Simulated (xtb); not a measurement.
System: CuBr2, charge -1, multiplicity 1. SMILES: [Br][Cu-][Br]

Atoms: Cu1, Br2, Br3. Bonds: Cu1-Br2, Cu1-Br3.

Optimised bond lengths (Å) and angles (degrees) at several levels: GFN-FF with xtb; GFN1-xTB with xtb; GFN2-xTB with xtb.

| coordinate | GFN-FF | GFN1-xTB | GFN2-xTB |
|---|---|---|---|
| Cu1-Br2 | 2.330 | 2.265 | 2.275 |
| Br2-Cu1-Br3 | 180.0 | 180.0 | 180.0 |
